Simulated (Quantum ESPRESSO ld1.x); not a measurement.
Values are calculated unless marked as measured or tabulated.
Se3+, configuration [Ar] 3d10 4s1 4p1 4d1 (not the ground configuration). Code: ld1.x of Quantum ESPRESSO 7.5. Model: scalar-relativistic Kohn-Sham, LDA (Slater exchange, VWN5 correlation), spin-unpolarised, spherical densities, point nucleus.

Normalised radial functions P(r) = r R(r), r in bohr:

```
   r/bohr * 2p (the largest magnitude, 2.35, reaches the edge; | marks zero)
 0.002274 *
 0.002626 *
 0.003033 *
 0.003502 *
 0.004045 *
 0.004671 |*
 0.005395 |*
  0.00623 |*
 0.007195 |*
 0.008309 | *
 0.009596 | *
  0.01108 |  *
   0.0128 |   *
  0.01478 |    *
  0.01707 |     *
  0.01972 |       *
  0.02277 |         *
   0.0263 |           *
  0.03037 |              *
  0.03507 |                 *
   0.0405 |                     *
  0.04678 |                          *
  0.05402 |                              *
  0.06239 |                                    *
  0.07205 |                                         *
  0.08321 |                                              *
   0.0961 |                                                  *
    0.111 |                                                     *
   0.1282 |                                                      *
   0.1468 |                                                     *
   0.1696 |                                                   *
   0.1959 |                                              *
   0.2262 |                                       *
   0.2612 |                                *
   0.3017 |                        *
   0.3484 |                *
   0.4024 |          *
   0.4647 |      *
   0.5367 |  *
   0.6198 | *
   0.7158 |*
   0.8267 *
   0.9547 *
    1.103 *
    1.273 *
    1.471 *
    1.698 *
    1.961 *
    2.265 *
    2.616 *
    3.021 *
    3.489 *
    4.029 *
    4.654 *
    5.374 *
    6.207 *
    7.168 *
    8.278 *
     9.56 *
    11.04 *
    12.75 *
```

2p: eigenvalue -1454.8 eV, 0 radial nodes, <r> = 0.171 bohr, 90 % of the charge inside 0.280 bohr.

Time and hardware: the calculation behind this took 0.72 s of wall time on one thread (processor not recorded).
